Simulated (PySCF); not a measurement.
C4H9O3Si, charge -1, singlet, at a GFN2-xTB geometry (a state made from the parent by changing its charge) (in this run its highest filled SCF level lies above zero, so its values depend strongly on the basis, on diffuse functions most of all). Base run: R2SCAN/STO-3G (PySCF).

The PySCF input:
```python
from pyscf import gto, scf, dft

mol = gto.M(
    atom='''
C    -1.09221404    2.40855276   -0.02645968
C    -0.15301697    1.59994404    0.43021287
Si    0.13703008   -0.19689365   -0.18910037
O     0.26102181   -0.36262006   -1.71574828
O    -1.05818605   -1.07208823    0.60135141
C    -2.31745515   -0.93698340    0.07599278
O     1.42088682   -0.72376789    0.75464765
C     2.66161359   -0.38939650    0.27825181
H    -1.25678045    3.41863791    0.34415159
H    -1.75236579    2.09878020   -0.82256150
H     0.48734008    1.98220659    1.22392089
H    -2.30756729   -1.05522346   -1.01307164
H    -2.97863322   -1.69472181    0.51391222
H    -2.73345136    0.05790872    0.29257932
H     3.42727571   -0.95585972    0.82254921
H     2.86559691    0.68471595    0.40783614
H     2.74681877   -0.60482528   -0.79190415
''',
    basis='sto-3g',
    charge=-1,
    verbose=4,
)

mf = dft.RKS(mol)
mf.xc = 'r2scan'
mf.kernel()
mf.analyze()
```

Each row names what was changed in the base input (with any setting that the change needs).

| change | ΔE vs base (mEh) | SCF cycles | outcome |
|---|---|---|---|
| base | 0.000 | 12 | converged |
| init_guess = atom | 0.000 | 12 | converged |
| level_shift = 0.1 (with mf.max_cycle = 100) | 0.000 | 14 | converged |
| level_shift = 1.0 (with mf.max_cycle = 100) | 0.000 | 90 | converged |
| diis_space = 20 | 0.000 | 12 | converged |
| damp = 0.5; diis_start_cycle = 5 | 0.000 | 15 | converged |
| conv_tol = 1e-12 | 0.000 | 17 | converged |
| init_guess = 1e | 0.000 | 21 | converged |
| conv_tol = 1e-4 | 0.002 | 8 | converged |
| diis = off (with mf.max_cycle = 100) | - | 100 | not converged |
| diis = off; damp = 0.3 (with mf.diis_start_cycle = 200; with mf.max_cycle = 150) | - | 150 | not converged |
| conv_tol_grad = 1e-7 | 0.000 | 15 | converged |
| conv_tol_grad = 1e-3 | 0.000 | 12 | converged |
